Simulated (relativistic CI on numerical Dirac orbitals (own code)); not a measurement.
Electric-dipole transitions in Th XI

Method of calculation: Dirac-Coulomb-Breit CI, orbitals from a KLI potential per configuration, model QED, unscaled Slater integrals (own radial code, finite nucleus).

Configuration list (outside the closed core [Xe] 4f14): 5d10 6s2, 5d10 6s 6p, 5d10 6s 6d, 5d10 6s 5f, 5d10 6s 6f, 5d9 6s2 5f, 5d10 6p 6d, 5d10 6s 6g, 5d10 6s 7s, 5d10 5f 6d, 5d10 6p2, 5d9 5f 6p2, 5d10 5f2, 5d9 5f3, 5d10 5f 6p, 5d9 5f2 6p. Double excitations out of closed p, d and f shells are left out; levels of such configurations are missing from the list, as are those of other unlisted configurations, and high levels can miss mixing partners.

```tsv
λ vac (Å)	Lower	Upper	A (s⁻¹)	log gf	S velocity/length
102.43	5d10 6s2 1S_0 [1]	5d9 6s2 5f 1P°_1 [105]	3.79e+12	1.25	0.54
152.81	5d10 6s 5f 3F°_2 [6]	5d10 6s 6g 3G_3 [103]	7.01e+10	0.23	0.81
153.27	5d10 6s 5f 3F°_3 [7]	5d10 6s 6g 3G_4 [102]	6.80e+10	0.33	0.81
154.16	5d10 6s 5f 3F°_4 [8]	5d10 6s 6g 3G_5 [101]	7.57e+10	0.47	0.80
155.95	5d10 6s 5f 1F°_3 [9]	5d10 6s 6g 1G_4 [104]	7.37e+10	0.38	0.80
275.47	5d10 6s 6p 3P°_2 [4]	5d10 6s 7s 3S_1 [31]	4.51e+10	0.19	0.82
292.60	5d10 6s 6p 3P°_0 [2]	5d10 6s 6d 3D_1 [16]	3.66e+10	0.15	0.92
296.21	5d10 6s 6p 3P°_1 [3]	5d10 6s 6d 3D_2 [18]	3.95e+10	0.41	0.99
302.11	5d10 6s 6p 3P°_1 [3]	5d10 6s 6d 3D_1 [16]	2.22e+10	-0.04	0.91
311.30	5d10 6s 6p 3P°_1 [3]	5d10 5f 6p 3F_2 [14]	1.63e+10	0.07	1.06
318.79	5d10 6p2 3P_0 [10]	5d10 6p 6d 3D°_1 [46]	4.99e+10	0.36	0.65
320.39	5d10 6p2 1D_2 [12]	5d10 6p 6d 3F°_3 [51]	3.29e+10	0.55	0.67
321.55	5d10 6p2 1D_2 [12]	5d10 6p 6d 1D°_2 [50]	2.31e+10	0.25	0.71
325.08	5d10 5f 6p 3G_3 [13]	5d10 5f 6d 3H°_4 [71]	2.98e+10	0.63	0.74
326.75	5d10 5f 6p 3G_4 [17]	5d10 5f 6d 3H°_5 [77]	2.74e+10	0.68	0.75
332.36	5d10 5f 6p 3G_4 [17]	5d10 5f 6d 3H°_4 [75]	1.63e+10	0.39	0.70
358.23	5d10 5f 6p 3F_2 [14]	5d10 6s 6f 3F°_3 [60]	1.35e+10	0.26	0.82
363.82	5d10 6s 6p 3P°_0 [2]	5d10 6p2 3P_1 [11]	1.63e+10	-0.01	1.58
370.24	5d10 6s 6p 1P°_1 [5]	5d10 6s 6d 1D_2 [21]	5.23e+10	0.73	1.20
370.27	5d10 6s 5f 1F°_3 [9]	5d10 5f 6p 1D_2 [30]	2.59e+10	0.42	1.21
372.60	5d10 6s 5f 3F°_2 [6]	5d10 5f 6p 3D_1 [28]	2.67e+10	0.22	1.34
374.76	5d10 6s 6d 3D_1 [16]	5d10 6s 6f 3F°_2 [59]	4.97e+10	0.72	0.86
376.38	5d10 6s 6p 3P°_2 [4]	5d10 6s 6d 3D_3 [20]	3.56e+10	0.72	0.88
378.58	5d10 6s 6p 3P°_1 [3]	5d10 6p2 1D_2 [12]	9.85e+09	0.02	1.76
379.28	5d10 6s 5f 3F°_2 [6]	5d10 5f 6p 3D_2 [26]	1.42e+10	0.19	1.56
380.54	5d10 6s 6d 3D_2 [18]	5d10 6s 6f 3F°_3 [60]	3.63e+10	0.74	0.87
382.90	5d10 6s 6p 3P°_2 [4]	5d10 6p2 3P_2 [19]	2.57e+10	0.45	1.36
387.91	5d10 6s 5f 3F°_4 [8]	5d10 5f 6p 3G_5 [25]	1.88e+10	0.67	1.76
388.48	5d10 6s 6d 3D_3 [20]	5d10 6s 6f 3F°_4 [62]	6.43e+10	1.12	0.89
390.42	5d10 6s 5f 3F°_3 [7]	5d10 5f 6p 3F_4 [24]	1.28e+10	0.42	1.76
393.30	5d10 6s 5f 1F°_3 [9]	5d10 5f 6p 1G_4 [29]	1.05e+10	0.34	1.87
395.06	5d10 6s 5f 3F°_2 [6]	5d10 5f 6p 1F_3 [23]	8.18e+09	0.13	1.77
398.81	5d10 6p2 3P_2 [19]	5d10 6p 6d 3P°_2 [58]	3.36e+10	0.60	0.71
402.28	5d10 6p2 3P_2 [19]	5d10 6s 6f 1F°_3 [57]	1.89e+10	0.51	0.64
404.90	5d10 6s2 1S_0 [1]	5d10 6s 6p 1P°_1 [5]	2.32e+10	0.23	0.61
413.67	5d10 6p2 3P_1 [11]	5d10 6p 6d 3P°_2 [48]	2.26e+10	0.46	0.55
415.30	5d10 6s 6d 1D_2 [21]	5d10 6p 6d 1F°_3 [69]	4.28e+10	0.89	0.81
416.09	5d10 6p2 1D_2 [12]	5d10 6p 6d 3F°_3 [47]	1.25e+10	0.35	0.60
418.49	5d10 5f 6p 1G_4 [29]	5d10 5f 6d 1H°_5 [93]	1.98e+10	0.76	0.68
421.30	5d10 5f 6p 3F_4 [24]	5d10 5f 6d 3G°_5 [85]	1.69e+10	0.69	0.62
422.99	5d10 5f 6p 1F_3 [23]	5d10 5f 6d 3G°_4 [81]	1.54e+10	0.57	0.62
429.47	5d10 5f 6p 3G_5 [25]	5d10 5f 6d 3H°_6 [86]	2.33e+10	0.92	0.65
528.36	5d10 6s 5f 3F°_4 [8]	5d10 6s 6d 3D_3 [20]	8.33e+09	0.39	0.88
547.17	5d10 6s 5f 3F°_3 [7]	5d10 6s 6d 3D_2 [18]	7.05e+09	0.20	1.04
578.12	5d10 6s 5f 3F°_4 [8]	5d10 5f 6p 3G_4 [17]	2.94e+09	0.12	2.18
```

Terms are leading LS components. Brackets give the number of a level in order of energy, since labels repeat. The list gives strong lines, with weight on those to low levels, among the lowest 200 of 1395 levels, so that lines to higher ones, which can be the strongest, are missing. Levels whose partners in the same complex of configurations lie outside the list can be far off, and so can their lines. Rates are taken at the computed energies, electric ones in the length gauge. A velocity-to-length ratio far from 1 marks an uncertain rate.

At this charge transitions that keep the count of f electrons are usually good to a few per cent. Levels and lines within the n = 5 or 6 shells can be off by up to 10 % or somewhat more, and those that change n by about 2 %, since core polarisation is missing. Levels that differ in their count of f electrons can be misplaced by several ten thousand cm⁻¹, since the correlation energy of f electrons is missing or only estimated; rates across such gaps can be off by orders of magnitude.

LS names give the leading component of a level, which can be under half, so a name can repeat, a term be missing and a line seem to break the LS rules.

Run time: the run behind this took 1.8 s (wall time) on one thread of Intel Xeon 6975P-C (Granite Rapids). The host was shared, so the time is rough.
